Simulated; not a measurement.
# Abstraction of Br: BBrF2 + GeH2(CH3) → BF2 + GeH2(CH3)Br

Species: BBrF2 `FB(F)Br`, singlet; GeH2(CH3), doublet; BF2 `F[B]F`, doublet; GeH2(CH3)Br, singlet. A radical takes Br: the energy is the difference in strength between the B–Br bond broken and the Ge–Br bond made.

Shapes, held fixed at every level: PBE0-D4/def2-TZVP. Programs: an electronic-structure code. The zero-point and thermal change to 298 K, harmonic and unscaled (PBE0-D4/def2-TZVP), is +0.8 kJ/mol.

| level | kind | ΔH(298 K) (kJ/mol) | less CCSD(T)/def2-TZVPP | core time (sum over the molecules) |
| --- | --- | --- | --- | --- |
| HF/def2-TZVPP | Hartree–Fock | +49.4 | -21.1 | – |
| SPW92/def2-TZVPP | LDA | +81.4 | +10.9 | 11 s |
| PBE-D4/def2-TZVPP | GGA | +70.0 | -0.5 | 19 s |
| B2PLYP/def2-TZVPP | double hybrid | +68.6 | -1.9 | 36 s |
| CCSD(T)/def2-SVP | coupled cluster or CI | +87.6 | +17.1 | 33 s |
| CCSD/def2-TZVPP | coupled cluster or CI | +69.8 | -0.7 | – |
| CCSD(T)/def2-TZVPP | coupled cluster or CI | +70.5 | 0.0 | 8.5 min |

The highest level, CCSD(T)/def2-TZVPP, gives ΔH(298 K) = +70.5 kJ/mol; the levels span +49.4 to +87.6. The column of differences is taken from that level and isn't an error. No measured value is set beside it here. Open shells run unrestricted. Relativity is left out for Br, Ge. Outer-core shells of Br, Ge are correlated, in sets that cover them unevenly. Core time is wall time times threads, on shared x86 and Arm servers, and rough.

Time and hardware: 24 timed runs behind this (inputs of 3 to 8 atoms) took 0.7 to 85 s of wall time each (median 3.1 s), on 2 to 4 threads of Arm Neoverse N1 or Arm Neoverse V2 (where recorded). Among them: PBE-D4/def2-TZVPP single point (4 runs), 1.4 to 1.9 s each; PBE0-D4/def2-TZVP vibrational analysis (4 runs), 7 to 85 s each. Each time covers all that its run computed. Some hosts were shared, so the times are rough. The program was a development build.
